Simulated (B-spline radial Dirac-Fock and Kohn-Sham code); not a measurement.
These are calculated numbers from a radial finite-basis atomic code; the model is relaxed Dirac-Fock hole states (ΔSCF) with Breit and QED corrections and a finite nucleus. Free atoms and ions in their tabulated ground configurations, energies from the vacuum level.

**Question.** Order these levels by binding energy, lowest first.
A. Cu⁶⁺ 2p1/2
B. Ge⁴⁺ 2p1/2
C. Hf⁴⁺ 3s
D. Xe⁶⁺ 3s
E. Bh⁴⁺ 4s
F. Ac⁷⁺ 4p1/2

**Answer.** A (1104.2 eV), F (1211.3 eV), D (1232.0 eV), B (1310.8 eV), E (2588.2 eV), C (2656.5 eV).
